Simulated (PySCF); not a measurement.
Ga2(mu-AsH2)2(F)4 (As₂F₄Ga₂H₄), SMILES [F][Ga]([F])[AsH2].[F][Ga]([F])[AsH2] (of the two monomers; the molecule is their bridged dimer), neutral, multiplicity 1. Atoms are numbered in the order given.

```xyz
12

Ga     0.6926    -1.3213     0.0155
Ga    -0.6926     1.3213     0.0155
As    -0.4073    -3.4341    -0.0830
H      0.2548    -3.8138     1.2391
H     -1.6052    -2.8137     0.6291
F      2.4104    -0.9832     0.0278
F      0.0000     0.0000    -1.2140
As     0.4073     3.4341    -0.0830
H     -0.2548     3.8138     1.2391
H      1.6052     2.8137     0.6291
F      0.0000     0.0000     1.2449
F     -2.4104     0.9832     0.0278
```

Coordinates come from a PBE0-D3(BJ)/def2-SVP optimisation. The isomer is the one that the SMILES or the coordinates give; other isomers of the formula were not compared.

Method: C-PCM-M06-2X/def2-SVP (PySCF 2.14.0).

The values are the electrostatic part of the solvation free energy, E(continuum) − E(gas) at the gas-phase geometry, in a cavity of scaled van der Waals radii (PySCF's table); cavitation and dispersion terms are not included. A continuum can't describe solvent molecules that bind to the metal. In vacuum the orbital gap is 8.97 eV. The dipole moment in vacuum is 0.94 D.

```tsv
solvent	ε	ΔG(elec) (kcal/mol)	dipole (D)	gap (eV)
water	78.36	-10.4	1.40	8.88
chloroform	4.71	-8.2	1.27	8.90
cyclohexanone	15.62	-9.8	1.36	8.88
```
